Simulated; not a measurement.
All-electron atom: Tl3+ in [Xe] 4f14 5d10.

Method: Dirac Kohn-Sham, LDA (Slater exchange, VWN5 correlation), spin-unpolarised, spherical densities, point nucleus; computed with a radial shooting solver on a logarithmic mesh with Libxc functionals.

Energy parts (hartree):
part                       energy
total                 -20275.7516
kinetic                23498.1968
electron-nucleus      -51169.2396
Hartree                 7765.2915
exchange-correlation    -370.0003

Orbitals (lengths in bohr, moments of r in powers of bohr; r(max) is where P^2 peaks; r(90%) holds 90 % of the orbital's charge):
orbital,occ.,eigenvalue (hartree),r(90%),<1/r>,r(max)
1s1/2,2,-3140.332,0.0299,99.47,0.01003
2s1/2,2,-559.5976,0.107,24.54,0.05838
2p1/2,2,-537.2911,0.0934,24.48,0.04280
2p3/2,4,-461.4463,0.105,19.68,0.05040
3s1/2,2,-134.3689,0.261,8.997,0.1643
3p1/2,2,-124.3029,0.252,8.909,0.1531
3p3/2,4,-107.4448,0.275,7.654,0.1685
3d3/2,4,-90.80536,0.248,7.556,0.1309
3d5/2,6,-87.20311,0.255,7.275,0.1351
4s1/2,2,-30.80518,0.562,3.819,0.3695
4p1/2,2,-26.47228,0.571,3.710,0.3672
4p3/2,4,-22.36415,0.620,3.272,0.3987
4d3/2,4,-15.28630,0.647,3.075,0.3903
4d5/2,6,-14.51993,0.663,2.976,0.4000
4f5/2,6,-5.37210,0.740,2.625,0.3552
4f7/2,8,-5.20291,0.751,2.587,0.3597
5s1/2,2,-5.89659,1.25,1.576,0.8080
5p1/2,2,-4.43657,1.36,1.452,0.8489
5p3/2,4,-3.68426,1.50,1.290,0.9276
5d3/2,4,-1.69012,1.99,0.9962,1.093
5d5/2,6,-1.60468,2.06,0.9593,1.127

The highest occupied level is 5d5/2 at -43.666 eV. For comparison, the ionisation energy in NIST's Atomic Spectra Database is 51.14 eV (measured). In exact Kohn-Sham theory the highest level is minus the ionisation energy, but local and semilocal functionals leave it too shallow, through self-interaction and a potential that decays too fast; potentials with the right tail come closer. Summed over all electrons, <r^2> = 37.55 bohr^2, which gives a Langevin (diamagnetic) susceptibility term of -29.7 x 10^-6 cm^3/mol.

Run time: the run behind this took 0.17 s (wall time) on one thread (processor not recorded).
